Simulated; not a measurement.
Results at the PBE0-D4/def2-TZVP geometry: HOMO energy (B3LYP/def2-TZVPP) -6.16 eV; HOMO–LUMO gap (PBE0/def2-TZVPP) 6.39 eV; HOMO–LUMO gap (ωB97M-V/def2-TZVPP) 10.53 eV.

Q: Which molecule gave them?
A. `CC1=[N+](C)[AlH2-][N]1C`
B. `[OH][Al-]1([F])[O]C(C(F)(F)F)=CC(C(F)(F)F)=[O+]1`
C. `CC1=CC(C)=[O+][Sn-]([Cl])[O]1`
D. `CC1=CC(C(F)(F)F)=[O+][Ti-]([OH])([F])([Cl])[O]1`

A: A. The others give `CC1=CC(C)=[O+][Sn-]([Cl])[O]1`: -6.96, 5.30, 9.42; `CC1=CC(C(F)(F)F)=[O+][Ti-]([OH])([F])([Cl])[O]1`: -8.08, 5.29, 9.49; `[OH][Al-]1([F])[O]C(C(F)(F)F)=CC(C(F)(F)F)=[O+]1`: -8.77, 5.26, 9.51.

B3LYP here is the variant with VWN-RPA as its local correlation; programs differ in this.

Wall times of runs on species here: PBE0-D4/def2-TZVP relaxation (4 runs), 30 s to 1.8 min each. They ran on one NVIDIA H100 GPU, with 2 to 11 threads of AMD EPYC 7R13. Shared hosts and GPUs; development build.
